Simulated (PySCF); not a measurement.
Species: PbBr (charge 0, doublet). SMILES: [Pb][Br]
Geometry: optimised at B3LYP-D3(BJ)/def2-TZVP (unnamed code).

Wanted: atomisation energy, in kcal/mol. Set-up: atomisation electronic, to ground-state atoms; UHF or UKS for open shells; no spin-orbit coupling; def2 sets with scalar-relativistic core potentials past Kr. First-principles rows: single points at B3LYP-D3(BJ) geometries (unnamed code). The spin state of an ion or metal species was assumed, not searched.

```
species   coefficient  E at BP86/def2-SVP (PySCF), Eh  E at M06-2X/def2-TZVPD (PySCF), Eh
--------  -----------  ------------------------------  ----------------------------------
[Br][Pb]           -1                     -2767.17852                         -2766.99201
Br atom            +1                     -2574.06821                         -2574.15071
Pb atom            +1                      -192.98037                          -192.72133
```

 1 Eh = 627.5095 kcal/mol.

Q: Work the quantity out at each level.

A: 
- BP86/def2-SVP: the sum of coefficient times E is 0.12994 Eh, or 81.54 kcal/mol. Result: 81.5 kcal/mol.
- M06-2X/def2-TZVPD: the sum of coefficient times E is 0.11997 Eh, or 75.28 kcal/mol. Result: 75.3 kcal/mol.
